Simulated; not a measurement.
Reaction (redistribution): `CCOB(F)Cl` + `O=C=NB(F)F` → `O=C=NB(F)Cl` + `CCOB(F)F`

Gas-phase electronic energies from the program, PBE0-D4/def2-TZVP geometries. CCSD(T)/CBS is the MP2 limit (def2-TZVPP, def2-QZVPP) plus CCSD(T) − MP2 in def2-TZVPP, frozen cores. DFT in def2-TZVPP. HSE06 is defined as in plane-wave codes. One conformer a species, not always the lowest.

**Question.** Is it downhill or uphill in electronic energy at CCSD(T)/CBS, and by how much? (Best estimate.)

**Answer.** The program gave: Uphill: ΔE = +3.3 kJ/mol.

**Question.** What do these levels give: B97M-V, r2SCAN0-D4, HSE06-D4, HSE06, RPA@PBE/def2-TZVPP, CCSD/def2-TZVPP? (An estimate is asked.)

**Answer.** The calculation gave: B97M-V 3.6, r2SCAN0-D4 2.8, HSE06-D4 3.1, HSE06 2.3, RPA@PBE/def2-TZVPP 2.4, CCSD/def2-TZVPP 2.5 kJ/mol.

Largest T1 diagnostic among the species: 0.016.

Leaving LDA and LC-ωPBE aside and taking each functional with its dispersion term where it has one, the values, not all of them listed here, spread over 1.6 kJ/mol, from B2PLYP to ωB97M-V.

Wall-clock times of runs on species here (6 to 11 atoms): PBE0-D4/def2-TZVPP single point (4 runs), 2.4 to 4.7 s each; CCSD(T)/def2-TZVPP single point (4 runs), 1.9 to 6.7 min each. They ran on 2 to 4 threads of AMD EPYC 7B13 or Arm Neoverse N1 (where recorded). Some hosts were shared with other jobs. The program was a development build.
